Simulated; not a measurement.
Results of a calculation; reference values are marked as such.
Fractional charge and spin in the 6p shell of radon: the spin-up occupation runs from 1 to 2 and the spin-down occupation from 1 to 2; the fullest corner is Rn2+, [Hg] 6p(up 2, down 2). Level of theory: scalar-relativistic Kohn-Sham, PBEsol, spin-polarised, spherical densities, finite nucleus; Fermi nuclear charge, rms radius of each element as measured or else 0.836 A^(1/3) + 0.57 fm (a radial shooting solver on a logarithmic mesh with Libxc functionals). Energy (eV) above the fullest corner. The planes named below are the two flat planes that join the four corners, with an edge along up + down = one added electron.

down \ up       1     1.5       2
1          69.450  48.287  29.561
1.5        48.287  29.776  13.633
2          29.561  13.633   0.000

Corners above the fullest one (they belong to Rn3+ and the next ion): (up 2, down 1) 29.561 eV, (up 1, down 2) 29.561 eV, (up 1, down 1) 69.450 eV. With half an added electron in each spin the energy lies 0.215 eV from the planes, and with half an added electron in spin up alone -1.218 eV. The planes are only a guide here: the flat-plane condition holds for ground states with one frontier orbital, while this shell is degenerate and averaged over m.

Run times: 6 timed runs behind this needed 0.3 to 0.31 s of wall time each (median 0.3 s), on one thread (processor not recorded).
